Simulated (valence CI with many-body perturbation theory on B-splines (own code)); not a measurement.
E1 transitions of Hs LXXVI

Method: configuration interaction combined with many-body perturbation theory (CI+MBPT): five valence electrons over a frozen Dirac-Fock core [Ar] 3d10, a basis of 9 s, 9 p, 8 d, 6 f, 3 g, 1 h functions for each j, with the one-electron correlation potential Σ1, the two-electron term Σ2, the three-electron term Σ3, Breit, model QED; selected CI, second order for the rest (own B-spline code, finite nucleus).

The last digits are not significant, and no measured levels were compared; by estimate large intervals hold to a few tenths of a per cent, small ones and those within an open d or f shell to about a per cent. Among the levels kept, up to 560 cm⁻¹ of a level comes from second order outside the variational space, and about a tenth of that is noise between levels of different J, which matters for small intervals.

Lines 51 to 100 of 238 in falling wavelength, among levels below 1530.2 eV, chosen from the strongest by gf and those to the six lowest levels. Wavelengths and rates use the calculated energies. Electric multipoles are in the length gauge, E1 and E2 with the static RPA response of the core. Weak lines are less certain than strong ones. Lines between different terms over intervals too small for the method are left out, as are lines whose strength nearly cancels. Where a level lies close to another of its J and parity, the split of strength between their lines is uncertain. The highest levels of a list are the least certain.

Levels are named by their leading jj configuration (3d3/2^4 stands for four electrons in 3d with j = 3/2), which in mixed levels can hold well under half, so a name can repeat and another be missing. Letters in brackets count levels of one name in rising energy.

```
λ vac (nm)                               Upper                               Lower   A (s⁻¹)  log gf  Branch %
     4.927  (4s 4p1/2^2 4p3/2 4d3/2) J=5/2 [a]          (4s 4p1/2^2 4p3/2^2) J=3/2  2.05e+10   -1.35       9.8
     4.904          (4s 4p1/2^2 4d3/2^2) J=3/2  (4s 4p1/2^2 4p3/2 4d3/2) J=5/2 [b]  6.61e+10   -1.02      26.2
     4.874          (4s^2 4p1/2 4d3/2^2) J=5/2  (4s^2 4p1/2 4p3/2 4d3/2) J=5/2 [b]  2.16e+10   -1.34       0.2
     4.596          (4s 4p1/2^2 4d3/2^2) J=5/2  (4s 4p1/2^2 4p3/2 4d3/2) J=3/2 [b]  5.27e+10   -1.00      18.5
     4.592  (4s^2 4p1/2 4d3/2 4d5/2) J=3/2 [a]  (4s^2 4p1/2 4p3/2 4d5/2) J=5/2 [b]  2.24e+10   -1.55       1.0
     4.582  (4s^2 4p1/2 4p3/2 4d3/2) J=5/2 [a]          (4s^2 4p1/2 4p3/2^2) J=5/2  4.08e+10   -1.11      76.1
     4.550  (4s^2 4p1/2 4p3/2 4d3/2) J=3/2 [a]          (4s^2 4p1/2 4p3/2^2) J=5/2  4.14e+10   -1.29       2.6
     4.485  (4s^2 4p1/2 4d3/2 4d5/2) J=7/2 [a]  (4s^2 4p1/2 4p3/2 4d5/2) J=5/2 [a]  2.01e+10   -1.31       2.0
     4.481  (4s 4p1/2^2 4p3/2 4d3/2) J=3/2 [b]          (4s 4p1/2^2 4p3/2^2) J=3/2  6.08e+10   -1.14       0.7
     4.456  (4s 4p1/2^2 4p3/2 4d3/2) J=3/2 [b]          (4s 4p1/2^2 4p3/2^2) J=1/2  2.35e+10   -1.55       0.3
     4.439  (4s 4p1/2^2 4p3/2 4d3/2) J=5/2 [a]          (4s 4p1/2^2 4p3/2^2) J=5/2  3.47e+10   -1.21      16.6
     4.429      (4s^2 4p1/2 4p3/2 4d3/2) J=7/2          (4s^2 4p1/2 4p3/2^2) J=5/2  1.43e+10   -1.47      96.2
     4.425  (4s 4p1/2^2 4p3/2 4d3/2) J=3/2 [a]          (4s 4p1/2^2 4p3/2^2) J=5/2  7.40e+10   -1.06       9.3
     4.425  (4s^2 4p1/2 4p3/2 4d3/2) J=5/2 [a]          (4s^2 4p1/2 4p3/2^2) J=3/2  1.14e+08   -3.70       0.2
     4.414          (4s^2 4p1/2 4d3/2^2) J=1/2  (4s^2 4p1/2 4p3/2 4d3/2) J=1/2 [b]  5.01e+10   -1.53       0.2
     4.396  (4s^2 4p1/2 4p3/2 4d3/2) J=3/2 [a]          (4s^2 4p1/2 4p3/2^2) J=3/2  2.48e+10   -1.54       1.6
     4.396  (4s^2 4p1/2 4p3/2 4d3/2) J=1/2 [a]          (4s^2 4p1/2 4p3/2^2) J=3/2  2.97e+10   -1.76      57.4
     4.391  (4s^2 4p1/2 4d3/2 4d5/2) J=7/2 [a]      (4s^2 4p1/2 4p3/2 4d5/2) J=9/2  1.98e+10   -1.34       2.0
     4.387          (4s^2 4p1/2^2 4d3/2) J=3/2          (4s^2 4p1/2^2 4p3/2) J=3/2  7.08e+10   -1.09     100.0
     4.359          (4s 4p1/2^2 4d3/2^2) J=3/2  (4s 4p1/2^2 4p3/2 4d3/2) J=3/2 [a]  5.95e+10   -1.17      23.6
     4.354  (4s^2 4p1/2 4p3/2 4f5/2) J=7/2 [a]  (4s^2 4p1/2 4p3/2 4d5/2) J=7/2 [b]  2.21e+10   -1.30       0.7
     4.346          (4s 4p1/2^2 4d3/2^2) J=5/2      (4s 4p1/2^2 4p3/2 4d3/2) J=7/2  4.66e+10   -1.10      16.4
     4.342  (4s 4p1/2^2 4p3/2 4d3/2) J=1/2 [b]          (4s 4p1/2^2 4p3/2^2) J=3/2  5.57e+10   -1.50       0.4
     4.335      (4s^2 4p1/2 4d3/2 4d5/2) J=9/2      (4s^2 4p1/2 4p3/2 4d5/2) J=9/2  7.16e+10   -0.70      16.2
     4.312          (4s^2 4p1/2 4d3/2^2) J=5/2  (4s^2 4p1/2 4p3/2 4d3/2) J=3/2 [a]  3.00e+10   -1.30       0.2
     4.292      (4s 4p1/2^2 4p3/2 4d3/2) J=7/2          (4s 4p1/2^2 4p3/2^2) J=5/2  2.04e+10   -1.35       9.9
     4.284          (4s^2 4p1/2 4d3/2^2) J=5/2  (4s^2 4p1/2 4p3/2 4d3/2) J=5/2 [a]  4.14e+10   -1.16       0.3
     4.281          (4s^2 4p1/2 4d3/2^2) J=3/2  (4s^2 4p1/2 4p3/2 4d3/2) J=3/2 [b]  2.56e+10   -1.55       0.0
     4.242  (4s^2 4p1/2 4d3/2 4d5/2) J=7/2 [a]  (4s^2 4p1/2 4p3/2 4d5/2) J=7/2 [a]  1.38e+10   -1.53       1.4
     4.217          (4s^2 4p1/2 4d3/2^2) J=3/2  (4s^2 4p1/2 4p3/2 4d3/2) J=5/2 [b]  3.75e+10   -1.40       0.1
     4.205          (4s 4p1/2^2 4d3/2^2) J=5/2  (4s 4p1/2^2 4p3/2 4d3/2) J=5/2 [a]  5.37e+10   -1.07      18.8
     4.204  (4s^2 4p1/2 4p3/2 4d3/2) J=5/2 [a]          (4s^2 4p1/2^2 4f5/2) J=5/2  1.91e+09   -2.52       3.6
     4.178  (4s^2 4p1/2 4p3/2 4d3/2) J=3/2 [a]          (4s^2 4p1/2^2 4f5/2) J=5/2  2.77e+09   -2.54       0.2
     4.113          (4s^2 4p1/2^2 4f5/2) J=5/2          (4s^2 4p1/2^2 4d5/2) J=5/2  2.43e+10   -1.43       1.9
     4.075      (4s^2 4p1/2 4p3/2 4d3/2) J=7/2          (4s^2 4p1/2^2 4f5/2) J=5/2  5.86e+06   -4.93       0.0
     4.057  (4s^2 4p1/2 4p3/2 4d3/2) J=5/2 [b]          (4s^2 4p1/2 4p3/2^2) J=5/2  8.24e+09   -1.91       0.0
     3.999  (4s^2 4p1/2 4p3/2 4d3/2) J=3/2 [b]          (4s^2 4p1/2 4p3/2^2) J=5/2  7.26e+09   -2.16       0.0
     3.934  (4s^2 4p1/2 4p3/2 4d3/2) J=5/2 [b]          (4s^2 4p1/2 4p3/2^2) J=3/2  1.05e+10   -1.83       0.0
     3.921          (4s^2 4p1/2 4p3/2^2) J=3/2          (4s^2 4p1/2^2 4d5/2) J=5/2  7.30e+06   -5.17       0.2
     3.880  (4s^2 4p1/2 4p3/2 4d3/2) J=3/2 [b]          (4s^2 4p1/2 4p3/2^2) J=3/2  3.37e+09   -2.52       0.0
     3.869  (4s^2 4p1/2 4p3/2 4f5/2) J=7/2 [b]  (4s^2 4p1/2 4p3/2 4d5/2) J=7/2 [a]  3.49e+10   -1.20       0.2
     3.866  (4s^2 4p1/2 4p3/2 4d3/2) J=1/2 [b]          (4s^2 4p1/2 4p3/2^2) J=3/2  5.65e+10   -1.60       0.2
     3.806          (4s^2 4p1/2 4p3/2^2) J=5/2          (4s^2 4p1/2^2 4d5/2) J=5/2  2.51e+09   -2.49       2.6
     3.758  (4s^2 4p1/2 4p3/2 4d3/2) J=5/2 [b]          (4s^2 4p1/2^2 4f5/2) J=5/2  1.55e+08   -3.71       0.0
     3.708  (4s^2 4p1/2 4p3/2 4d3/2) J=3/2 [b]          (4s^2 4p1/2^2 4f5/2) J=5/2  9.56e+08   -3.10       0.0
     3.522          (4s^2 4p1/2^2 4f7/2) J=7/2          (4s^2 4p1/2^2 4d5/2) J=5/2  6.57e+11   -0.01      99.9
     3.006  (4s^2 4p1/2 4p3/2 4d5/2) J=7/2 [a]          (4s^2 4p1/2 4p3/2^2) J=5/2  3.57e+09   -2.41      59.7
     2.965  (4s 4p1/2^2 4p3/2 4d5/2) J=3/2 [a]          (4s 4p1/2^2 4p3/2^2) J=3/2  6.96e+11   -0.44      19.9
     2.954  (4s 4p1/2^2 4p3/2 4d5/2) J=3/2 [a]          (4s 4p1/2^2 4p3/2^2) J=1/2  1.70e+11   -1.05       4.9
     2.919  (4s^2 4p1/2 4d3/2 4d5/2) J=7/2 [a]      (4s^2 4p1/2 4p3/2 4d3/2) J=7/2  4.32e+11   -0.35      43.2
```

(1) How does gf follow from A for the line at 3.806 nm?

## Answers

(1) gf = 1.4992 × (2J+1)_upper × A / σ², with σ = 2627648 cm⁻¹ and 2J+1 = 6: gf = 0.00327.

Timing: the calculation behind this took 4.3 min of wall time on one thread of Arm Neoverse V1. The host was shared with other jobs, which can slow a run.
